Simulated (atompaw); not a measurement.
tin (Sn): variants of one PAW (atompaw) potential

Base potential:

| Property | Result |
| --- | --- |
| Element | Sn |
| Generator | atompaw 4.2.0.5 |
| Type | PAW |
| Functional | PBE |
| Relativity | scalar-relativistic |
| Frozen core | [Kr] |
| Valence charge | 14 |
| Reference configuration | 4d10 5s2 5p1 (charge +1) |
| Partial waves | 5s (bound): rc 2.35 bohr; 5s channel at 1.25 Ry: rc 2.35 bohr; 5p (bound): rc 2.35 bohr; 5p channel at 3.65 Ry: rc 2.35 bohr; 4d (bound): rc 2.35 bohr; 4d channel at -0.7 Ry: rc 1.10 bohr |
| Local potential | bessel scheme, radius 1.55 bohr |
| Core correction | smooth core density matched at 1.85 bohr |
| Augmentation charge | sinc compensation charge, radius 2.05 bohr; PAW radius 2.35 bohr; waves and projectors: custom polynom vanderbiltortho |

Cutoffs, loose and tight: the cutoffs (Ry, on a coarse ladder) from which the occupation-weighted sum of valence levels, in a spherical-Bessel basis at the reference potential, stays within 10 and 1 mRy of its value at 400 Ry. They see the waves, projectors and local potential, not the compensation charge or the core. A dash means not determined.

A true bound ghost makes a file unfit for plane-wave use even where its test errors are small: the radial tests pick states by their node count and pass the ghost by.

| change | outcome | cutoff, loose | cutoff, tight | bound ghosts |
| --- | --- | --- | --- | --- |
| base | generated | 21 Ry | 35 Ry | s |
| augmentation gaussian compensation charge, radius 2.05 bohr; PAW radius 2.35 bohr; waves and projectors: custom polynom vanderbiltortho | generated | 21 Ry | 35 Ry | s |
| augmentation sinc compensation charge, radius 2.05 bohr; PAW radius 2.35 bohr; waves and projectors: custom rrkj gramschmidtortho | generated | 18 Ry | 35 Ry | none |
| waves 5s (bound); 5s channel at 1.25 Ry; 5p (bound); 5p channel at 3.65 Ry; 4d (bound); 4d channel at -0.7 Ry; augmentation sinc compensation charge, radius 2.05 bohr; PAW radius 2.35 bohr; waves and projectors: bloechl | generated | 40 Ry | 50 Ry | none |
| reference 4d10 5s2 5p2 | generated | 18 Ry | 35 Ry | s |
| wave 4d channel at -0.7 Ry: rc 1.10 bohr becomes 4d channel at -0.7 Ry: rc 1.54 bohr | generated | 25 Ry | 40 Ry | s |
| wave 5s channel at 1.25 Ry: rc 2.35 bohr becomes 5s channel at 1.25 Ry: rc 1.72 bohr | failed: atompaw: The overlap operator has at least one negative eigenvalue! | – | – | – |
| core correction smooth core density matched at 1.20 bohr | generated | 21 Ry | 35 Ry | s |
| local potential bessel scheme, radius 1.36 bohr | failed: atompaw: The overlap operator has at least one negative eigenvalue! | – | – | – |
| augmentation sinc compensation charge, radius 1.90 bohr; PAW radius 2.35 bohr; waves and projectors: custom polynom vanderbiltortho | generated | 21 Ry | 35 Ry | s |
| wave 5s channel at 1.25 Ry: rc 2.35 bohr becomes 5s channel at -1.17 Ry: rc 2.35 bohr | generated | 21 Ry | 35 Ry | s |
| functional LDA (PW92) | generated | 21 Ry | 35 Ry | s |

(1) What comes out with this change to the base: all radii scaled by about 0.78 (s 1.84, p 1.84, d 1.84 bohr); local potential bessel scheme, radius 1.22 bohr; augmentation sinc compensation charge, radius 1.60 bohr; PAW radius 1.84 bohr; waves and projectors: custom polynom vanderbiltortho; core correction smooth core density matched at 1.46 bohr?

Results:

(1) outcome: generated; cutoff, loose: 45 Ry; cutoff, tight: 80 Ry; bound ghosts: s, p.

Run times: 13 timed runs behind this (2 unconverged or failed) lasted 2.8 to 6.6 s of wall time each (median 3.4 s), on one thread (processor not recorded).
